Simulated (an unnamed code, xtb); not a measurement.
# Two isomers of C2H9BN2Si

Structure a is `BN1CCN[SiH2]1`, a singlet and structure b is `CB1CN[SiH2]N1`, a singlet. Both are isolated molecules in the gas phase, relaxed with PBE0-D3(BJ)/def2-SVP; the shapes shown needn't be the lowest conformers.

a (Å):

```xyz
15

C    -0.6103   -0.9642    0.3830
C     0.8307   -1.2943   -0.0035
B    -2.2026    0.6884   -0.7035
N    -1.2397   -0.3189   -0.7698
N     0.7684   -1.7397   -1.3853
Si   -0.5118   -0.9605   -2.2529
H    -2.5857    1.0950    0.3726
H    -2.6393    1.1461   -1.7384
H    -1.1422   -1.9022    0.6229
H    -0.6627   -0.3101    1.2655
H     1.2282   -2.0836    0.6566
H     1.4709   -0.3984    0.1331
H     1.6146   -2.1281   -1.7791
H    -1.3744   -1.9174   -3.0098
H    -0.1448    0.1515   -3.1830
```

b (Å):

```tsv
atom	x (Å)	y (Å)	z (Å)
C	-2.2789	-0.9472	0.8517
C	0.4342	-0.9050	1.5320
B	-0.7531	-0.8815	0.4665
N	1.6857	-0.8268	0.7976
N	-0.2600	-0.7952	-0.8537
Si	1.4970	-0.7405	-0.9080
H	-2.9586	-0.9244	-0.0138
H	-2.4926	-1.8637	1.4275
H	-2.5452	-0.1064	1.5147
H	0.3576	-1.8262	2.1457
H	0.3051	-0.0634	2.2435
H	2.5515	-0.8302	1.3178
H	2.0091	0.5080	-1.5650
H	2.0788	-1.8790	-1.6943
H	-0.8769	-0.7684	-1.6564
```

Quicker runs give these differences E(b) − E(a): GFN2-xTB +7.8 kcal/mol; HF/STO-3G −17.2 kcal/mol (at GFN2-xTB geometries); r2SCAN-D4/def2-SVP −28.3 kcal/mol (at GFN2-xTB geometries).

Question: Which of the two would you expect CCSD(T)/def2-SVP + ΔMP2/def2-TZVPP electronic energies to favour?

Answer: Structure b; the calculation gives E(b) − E(a) = −26.0 kcal/mol.

Level by level:

| level | geometry | E(b) − E(a) (kcal/mol) | departure from the last row (kcal/mol) | job, with rough time for the two |
| --- | --- | --- | --- | --- |
| GFN2-xTB | GFN2-xTB | +7.8 | +33.7 | optimisation |
| HF/STO-3G | GFN2-xTB | −17.2 | +8.8 | single point, 0.32 s |
| r2SCAN-D4/def2-SVP | GFN2-xTB | −28.3 | −2.3 | single point, 3.4 s |
| PBE0-D3(BJ)/def2-SVP | PBE0-D3(BJ)/def2-SVP | −27.6 | −1.7 | optimisation, 47 s |
| HF/def2-SVP | PBE0-D3(BJ)/def2-SVP | −26.1 | −0.2 | part of the CCSD(T) run |
| MP2/def2-SVP | PBE0-D3(BJ)/def2-SVP | −25.2 | +0.8 | part of the CCSD(T) run |
| CCSD(T)/def2-SVP | PBE0-D3(BJ)/def2-SVP | −24.1 | +1.9 | single point |
| CCSD(T)/def2-SVP + ΔMP2/def2-TZVPP | PBE0-D3(BJ)/def2-SVP | −26.0 |  | single point, 43 s |

As drawn, b has 2 C–B, 1 C–H, 1 N–H in place of 1 C–N, 1 C–C, 2 B–H.

GFN2-xTB puts the two in the other order. The largest departure from CCSD(T)/def2-SVP + ΔMP2/def2-TZVPP is that of GFN2-xTB, 33.7 kcal/mol. The last row adds to CCSD(T) the change of the MP2 difference between the two basis sets, here −1.9 kcal/mol.

With thermal terms from frequencies at re-optimised GFN2-xTB minima (ideal gas, soft modes damped towards free rotors, one conformer each, 298.15 K, 1 atm): the zero-point term adds +0.4 kcal/mol; ΔH is −24.9 and ΔG −26.6 kcal/mol.

The correlated steps freeze 10 core orbitals. Programs: unnamed code, xtb 6.7.1; the last row on 4 threads of Arm Neoverse V1 on a shared host.

Wall times with 15 atoms in the input: unnamed code (10 runs), 0.16 to 27 s each. They ran on 4 threads of Arm Neoverse V1. The times give a sense of scale. The machines were shared with other jobs. The unnamed code was a development build.
